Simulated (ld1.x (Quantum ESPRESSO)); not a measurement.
PBE ultrasoft dataset for Zn (Z = 30), scalar-relativistic all-electron reference.

Zn, ultrasoft, made with ld1.x (Quantum ESPRESSO) 7.5 (PBE, scalar-relativistic). Core [Ne] 3s2, reference 3p6 3d10 4s2 4p0. Waves: 4s (bound): rcut 1.30, rcutus 1.65 bohr; 4s channel at 1.2 Ry: rcut 1.30, rcutus 1.65 bohr; 3p (bound): rcut 1.05, rcutus 1.45 bohr; 4p (bound, empty): rcut 1.05, rcutus 1.45 bohr; 3d (bound): rcut 1.45, rcutus 1.65 bohr; 3d channel at 1.35 Ry: rcut 1.45, rcutus 1.65 bohr. Local part: all-electron potential smoothed inside 1.15 bohr (lloc = -1). Core correction: a·sin(br)/r model core inside 0.95 bohr. Augmentation charge: PSQ, inside the norm-conserving radii.

Task: Does the generator finish with these settings?

Result: No. ld1.x (Quantum ESPRESSO) 7.5 stopped with "run_pseudo: Errors in PS-KS equation": the pseudo-atom solver did not find the valence states with the expected number of nodes, which is the usual sign of a ghost state. Before that it printed "Warning: n=1, l=0 expected 0 nodes, found 1".

The calculation behind this lasted 0.39 s of wall time on one thread (processor not recorded).
